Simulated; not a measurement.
Results of a calculation; reference values are marked as such.
All-electron atom: the nickel ion Ni4+ in [Ar] 3d6. Code: a radial shooting solver on a logarithmic mesh with Libxc functionals. Model: Dirac Kohn-Sham, PBE, spin-unpolarised, spherical densities, point nucleus; open shells fill j = l - 1/2 first.

Radial electron density D(r) = 4 pi r^2 rho(r):

| r (bohr) | D(r) (e/bohr) |
|---|---|
| 0.004107 | 2.793 |
| 0.004593 | 3.385 |
| 0.005179 | 4.143 |
| 0.005839 | 5.050 |
| 0.006584 | 6.126 |
| 0.007423 | 7.393 |
| 0.008303 | 8.763 |
| 0.009362 | 10.45 |
| 0.01056 | 12.36 |
| 0.0119 | 14.50 |
| 0.01331 | 16.70 |
| 0.01501 | 19.21 |
| 0.01692 | 21.85 |
| 0.01908 | 24.53 |
| 0.02151 | 27.13 |
| 0.02406 | 29.38 |
| 0.02713 | 31.44 |
| 0.03059 | 32.99 |
| 0.03449 | 33.90 |
| 0.03889 | 34.09 |
| 0.04349 | 33.59 |
| 0.04904 | 32.44 |
| 0.05529 | 30.83 |
| 0.06234 | 29.11 |
| 0.07029 | 27.68 |
| 0.07862 | 26.97 |
| 0.08864 | 27.19 |
| 0.09995 | 28.55 |
| 0.1127 | 30.93 |
| 0.1271 | 33.84 |
| 0.1421 | 36.40 |
| 0.1602 | 38.20 |
| 0.1807 | 38.29 |
| 0.2037 | 36.32 |
| 0.2297 | 32.43 |
| 0.2569 | 27.72 |
| 0.2896 | 22.55 |
| 0.3266 | 18.41 |
| 0.3682 | 16.12 |
| 0.4151 | 15.86 |
| 0.4643 | 16.99 |
| 0.5236 | 18.70 |
| 0.5903 | 19.86 |
| 0.6656 | 19.67 |
| 0.7444 | 18.11 |
| 0.8394 | 15.25 |
| 0.9464 | 11.78 |
| 1.067 | 8.359 |
| 1.203 | 5.460 |
| 1.346 | 3.411 |
| 1.517 | 1.909 |
| 1.711 | 0.9877 |
| 1.929 | 0.4706 |
| 2.175 | 0.2042 |
| 2.432 | 0.08476 |
| 2.743 | 0.02903 |
| 3.092 | 0.008477 |

D(r) has 3 maxima, at r = 0.0377, 0.171, 0.619 bohr, and minima at 0.0818, 0.396 bohr, inside which lie 2.12, 10.75 electrons.

Run time: the run behind this needed 0.1 s on one thread (processor not recorded).
